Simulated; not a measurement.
Pa, configuration [Rn] 5f(up 1, down 1) 6d(up 0.5, down 0.5) 7s2 (fractional occupations, a model configuration). Calculated with a radial shooting solver on a logarithmic mesh with Libxc functionals: scalar-relativistic Kohn-Sham, BLYP, spin-polarised, spherical densities, finite nucleus; Fermi nuclear charge, rms radius 5.6995 fm.

Local quantities along the radius. ELF = 1/(1 + alpha^2) is the electron localisation function; alpha = (tau - tau_W)/tau_unif compares the Pauli kinetic energy density with that of the uniform gas (summed over spins); 4 pi r^2 rho is in e/bohr. tau is taken from the large components.

r (bohr),ELF,alpha,4 pi r^2 rho
0.001688,0.999,0.02799,40.20
0.002325,0.999,0.03567,57.68
0.003227,0.998,0.04951,79.70
0.004444,0.994,0.07533,102.7
0.00612,0.983,0.1299,122.0
0.008428,0.937,0.2588,130.9
0.01161,0.749,0.5783,126.1
0.01598,0.420,1.175,116.1
0.02201,0.355,1.349,121.8
0.03031,0.598,0.8206,153.0
0.04174,0.744,0.5864,178.1
0.05749,0.559,0.8890,159.7
0.07917,0.354,1.350,141.3
0.1099,0.639,0.7513,168.0
0.1513,0.626,0.7734,147.7
0.2084,0.304,1.514,103.6
0.287,0.662,0.7151,121.8
0.3953,0.616,0.7889,88.62
0.5443,0.317,1.467,43.73
0.7496,0.642,0.7467,34.82
1.032,0.452,1.101,19.51
1.422,0.439,1.131,10.63
1.958,0.563,0.8805,5.947
2.718,0.252,1.721,2.319
3.743,0.296,1.540,1.061
5.154,0.506,0.9874,0.4465
7.098,0.228,1.839,0.09673
9.775,0.010,10.10,0.008395
13.46,0.000,143.9,0.0002542

On this mesh the ELF has minima near r = 0.019, 0.079, 0.21, 0.54, 1.2, 3.2 bohr, which separate the shells, and maxima near 0.042 (0.74), 0.13 (0.71), 0.34 (0.72), 0.75 (0.64), 2.0 (0.56), 5.2 (0.51).

Self-consistent cycle (total energy in hartree, residual of the potential): 1: -27190.90486, 9e+00; 2: -27192.44657, 5e+00; 3: -27192.04610, 1e+00; 4: -27191.81046, 1e-01; 5: -27191.81629, 2e-02; 6: -27191.82276, 2e-03; 7: -27191.82285, 1e-03; 8: -27191.82286, 3e-04; 9: -27191.82286, 2e-05; 10: -27191.82286, 6e-06; 11: -27191.82286, 3e-07; 12: -27191.82286, 1e-07; 13: -27191.82286, 6e-08; 14: -27191.82286, 5e-09.

Time and hardware: the run behind this took 0.45 s (wall time) on one thread (processor not recorded).
